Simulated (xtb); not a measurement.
xtb input (GFN2-xTB):

```bash
xtb mol.xyz --gfn 2 --ohess tight --chrg -1 --uhf 0
```
mol.xyz:
```
13

C     -2.13379056     0.30891359    -0.09151248
C     -0.64154191     0.11569277     0.01057954
C      0.26398950     1.09403289     0.06839728
C      1.66966731     0.46960588     0.11003270
C      1.59998364    -0.84546051    -0.00457833
C      0.08473867    -1.18670607    -0.12059481
H     -2.55825747    -0.08704973    -1.03465647
H     -2.62626894    -0.24737378     0.72234578
H     -2.45087455     1.34525996    -0.01488973
H      0.06246397     2.17288792     0.21471924
H      2.51368071     1.07305473     0.20473884
H     -0.10487927    -1.75299569    -1.00783090
H     -0.17421808    -1.83579910     0.68342106
```

Output:

```
           -------------------------------------------------
          |                Calculation Setup                |
           -------------------------------------------------

           -------------------------------------------------
          |                 G F N 2 - x T B                 |
           -------------------------------------------------

        Reference                      10.1021/acs.jctc.8b01176
      * Hamiltonian:
        H0-scaling (s, p, d)           1.850000    2.230000    2.230000
        zeta-weighting                 0.500000
      * Dispersion:
        s8                             2.700000
        a1                             0.520000
        a2                             5.000000
        s9                             5.000000
      * Repulsion:
        kExp                           1.500000    1.000000
        rExp                           1.000000
      * Coulomb:
        alpha                          2.000000
        third order                    shell-resolved
        anisotropic                    true
        a3                             3.000000
        a5                             4.000000
        cn-shift                       1.200000
        cn-exp                         4.000000
        max-rad                        5.000000

          ...................................................
          :                      SETUP                      :
          :.................................................:
          :  # basis functions                  31          :
          :  # atomic orbitals                  31          :
          :  # shells                           19          :
          :  # electrons                        32          :
          :  max. iterations                   250          :
          :  Hamiltonian                  GFN2-xTB          :
          :  restarted?                      false          :
          :  GBSA solvation                  false          :
          :  PC potential                    false          :
          :  electronic temp.          300.0000000     K    :
          :  accuracy                    1.0000000          :
          :  -> integral cutoff          0.2500000E+02      :
          :  -> integral neglect         0.1000000E-07      :
          :  -> SCF convergence          0.1000000E-05 Eh   :
          :  -> wf. convergence          0.1000000E-03 e    :
          :  Broyden damping             0.4000000          :
          :  net charge                         -1          :
          :  unpaired electrons                  0          :
          ...................................................

 iter      E             dE          RMSdq      gap      omega  full diag
   1    -16.6526151 -0.166526E+02  0.449E+00    3.18       0.0  T
   2    -16.7145203 -0.619052E-01  0.341E+00    1.33       1.0  T
   3    -16.7389395 -0.244193E-01  0.176E+00    2.24       1.0  T
   4    -16.7403810 -0.144145E-02  0.703E-01    2.12       1.0  T
   5    -16.7428137 -0.243268E-02  0.213E-01    2.12       1.0  T
   6    -16.7431509 -0.337219E-03  0.918E-02    2.16       1.0  T
[...]
     3   6 C       10   1 H                                       1.0919438 (min)
     4   6 C       11   1 H                                       1.0935122
     6   6 C       12   1 H                                       1.0996630
     6   6 C       13   1 H                                       1.0997466

 * 2 distinct bonds (by element types)

   Z      Z             #   av. dist./Å        max./Å        min./Å
   1 H    6 C           7     1.0962982     1.0997466     1.0919438
   6 C    6 C           3     1.3875439     1.4424203     1.3456246

           -------------------------------------------------
          |               Frequency Printout                |
           -------------------------------------------------
 projected vibrational frequencies (cm⁻¹)
eigval :       -0.00    -0.00    -0.00     0.00     0.00     0.00
eigval :      105.04   206.77   301.77   302.35   500.00   604.63
eigval :      711.76   770.25   831.75   875.84   899.45   904.30
eigval :      991.04  1004.46  1032.08  1092.89  1171.85  1193.53
eigval :     1218.09  1291.53  1389.53  1404.27  1452.31  1504.95
eigval :     1518.08  1642.94  2842.41  2862.44  2874.37  2880.32
eigval :     2896.38  2912.43  2949.25
 reduced masses (amu)
   1: 10.60   2: 10.71   3:  9.99   4: 10.57   5: 10.46   6:  9.28   7:  1.51   8:  8.45
   9:  6.41  10:  8.28  11:  9.18  12: 10.41  13:  6.03  14: 11.42  15:  3.95  16:  4.31
  17:  9.64  18:  9.45  19:  5.27  20:  2.92  21:  4.36  22:  3.17  23:  4.92  24:  4.43
  25: 10.21  26:  8.45  27:  5.65  28:  8.27  29:  2.36  30:  1.62  31:  1.83  32: 11.13
  33:  1.97  34:  1.91  35:  1.50  36:  1.74  37:  1.56  38:  1.86  39:  1.56
 IR intensities (km·mol⁻¹)
   1: 11.81   2:  9.13   3:  4.11   4: 12.30   5:  9.01   6:  4.76   7:  0.05   8:  6.51
   9: 14.04  10:  0.17  11:  0.09  12:  0.16  13:  0.08  14: 14.66  15:  0.24  16:  0.36
  17:  5.44  18: 25.68  19:  9.59  20:  2.27  21:  7.07  22:  0.00  23:  2.81  24: 18.87
  25: 13.28  26: 17.32  27: 29.66  28:  1.28  29:  4.74  30:  0.50  31:  1.42  32: 19.66
Molecule has the following symmetry elements: (sigma)
It seems to be the Cs point group
  33:126.41  34:182.18  35:224.93  36:275.49  37:356.38  38:221.99  39:157.77
 Raman intensities (Ä⁴*amu⁻¹)
   1:  0.00   2:  0.00   3:  0.00   4:  0.00   5:  0.00   6:  0.00   7:  0.00   8:  0.00
   9:  0.00  10:  0.00  11:  0.00  12:  0.00  13:  0.00  14:  0.00  15:  0.00  16:  0.00
  17:  0.00  18:  0.00  19:  0.00  20:  0.00  21:  0.00  22:  0.00  23:  0.00  24:  0.00
  25:  0.00  26:  0.00  27:  0.00  28:  0.00  29:  0.00  30:  0.00  31:  0.00  32:  0.00
  33:  0.00  34:  0.00  35:  0.00  36:  0.00  37:  0.00  38:  0.00  39:  0.00
 output can be read by thermo (or use thermo option).
 writing <g98.out> molden fake output.
 recommended (thermochemical) frequency scaling factor: 1.0
           -------------------------------------------------
          |             Thermodynamic Functions             |
           -------------------------------------------------

cs  symmetry found (for desy threshold:  0.10E+00) used in thermo

          ...................................................
          :                      SETUP                      :
          :.................................................:
          :  # frequencies                          33      :
          :  # imaginary freq.                       0      :
          :  linear?                             false      :
          :  only rotor calc.                    false      :
          :  symmetry                               cs      :
          :  rotational number                       1      :
          :  scaling factor                  1.0000000      :
          :  rotor cutoff                   50.0000000 cm⁻¹ :
          :  imag. cutoff                  -20.0000000 cm⁻¹ :
          :.................................................:

    mode    ω/cm⁻¹     T·S(HO)/kcal·mol⁻¹    T·S(FR)/kcal·mol⁻¹   T·S(vib)
   ------------------------------------------------------------------------
       1    105.04    -1.00135 ( 95.12%)    -0.83630 (  4.88%)    -0.99329
       2    206.77    -0.61777 ( 99.66%)    -0.63584 (  0.34%)    -0.61783
   ------------------------------------------------------------------------

   temp. (K)  partition function   enthalpy   heat capacity  entropy
                                   cal/mol     cal/K/mol   cal/K/mol   J/K/mol
 298.15  VIB   9.23                 1978.147     15.635     11.025
         ROT  0.106E+06              888.752      2.981     25.975
         INT  0.978E+06             2866.900     18.616     37.000
         TR   0.681E+27             1481.254      4.968     39.002
         TOT                        4348.1536    23.5842    76.0024   317.9938

       T/K    H(0)-H(T)+PV         H(T)/Eh          T*S/Eh         G(T)/Eh
   ------------------------------------------------------------------------
    298.15    0.692922E-02    0.109764E+00    0.361112E-01    0.736524E-01
   ------------------------------------------------------------------------

         :::::::::::::::::::::::::::::::::::::::::::::::::::::
         ::                  THERMODYNAMIC                  ::
         :::::::::::::::::::::::::::::::::::::::::::::::::::::
         :: total free energy         -16.398499286356 Eh   ::
         ::.................................................::
         :: total energy              -16.472151699061 Eh   ::
         :: zero point energy           0.102834359791 Eh   ::
         :: G(RRHO) w/o ZPVE           -0.029181947086 Eh   ::
         :: G(RRHO) contrib.            0.073652412705 Eh   ::
         :::::::::::::::::::::::::::::::::::::::::::::::::::::

optimized geometry written to: xtbopt.xyz

           -------------------------------------------------
          | TOTAL ENERGY              -16.472151699061 Eh   |
          | TOTAL ENTHALPY            -16.362388115428 Eh   |
          | TOTAL FREE ENERGY         -16.398499286356 Eh   |
          | GRADIENT NORM               0.000223319304 Eh/α |
          | HOMO-LUMO GAP               2.332204696360 eV   |
           -------------------------------------------------

------------------------------------------------------------------------
Note: The following floating-point exceptions are signalling: IEEE_UNDERFLOW_FLAG IEEE_DENORMAL
normal termination of xtb
------------------------------------------------------------------------
 total:
 SCF:
 ANC optimizer:
 analytical hessian:
```

It need not be the lowest isomer of its formula. Whether it binds its extra electron was not tested at this geometry.
